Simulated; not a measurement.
Start from `CO[SiH](N)F` and change one atom or group to get `C#C[SiH](F)OC`.

PBE0-D4/def2-TZVP geometries, multiplicity 1. Each molecule was computed in one conformer, which needn't be the lowest.

```tsv
property	`CO[SiH](N)F`
size of the dipole moment (B3LYP/def2-TZVPP) / D	0.82
LUMO energy (PBE/def2-TZVPP) / eV	0.15
HOMO–LUMO gap (ωB97M-V/def2-TZVPP) / eV	12.74
HOMO energy (PBE0/def2-TZVPP) / eV	-7.92
size of the dipole moment (PBE/def2-TZVPP) / D	0.88
HOMO energy (ωB97M-V/def2-TZVPP) / eV	-10.35
```

Question: Give the same properties after the change, and the shifts. (Best estimate.)

Answer: Computed: 
```
                                        property  `C#C[SiH](F)OC`  shift
size of the dipole moment (B3LYP/def2-TZVPP) / D             2.12   1.30
               LUMO energy (PBE/def2-TZVPP) / eV            -1.37  -1.52
         HOMO–LUMO gap (ωB97M-V/def2-TZVPP) / eV            12.50  -0.24
              HOMO energy (PBE0/def2-TZVPP) / eV            -8.58  -0.66
  size of the dipole moment (PBE/def2-TZVPP) / D             2.03   1.15
           HOMO energy (ωB97M-V/def2-TZVPP) / eV           -10.89  -0.54
```

With PBE0 the HOMO falls by 0.66 eV and the LUMO falls by 1.41 eV, so the gap narrows by about 0.75 eV. PBE moves the HOMO by -0.76 eV and ωB97M-V by -0.54 eV. Dipoles are sizes alone; their direction can turn.

B3LYP here is the variant with VWN-RPA as its local correlation; programs differ in this.

Positive LUMOs are unbound, so they and the gaps depend on the basis.

Wall-clock times of runs on species here (11 atoms): PBE0-D4/def2-TZVPP single point (2 runs), 1.5 to 3.5 s each; B97M-V/def2-TZVPP single point (2 runs), 4.2 to 11 s each; wB97M-V/def2-TZVPP single point (2 runs), 6 to 13 s each; PBE0-D4/def2-TZVP relaxation (2 runs), 30 to 39 s each; PBE0-D4/def2-TZVP vibrational analysis (2 runs), 87 s to 3.2 min each. They ran on 4 threads of Arm Neoverse V1 (where recorded). Some hosts were shared with other jobs. The program was a development build.
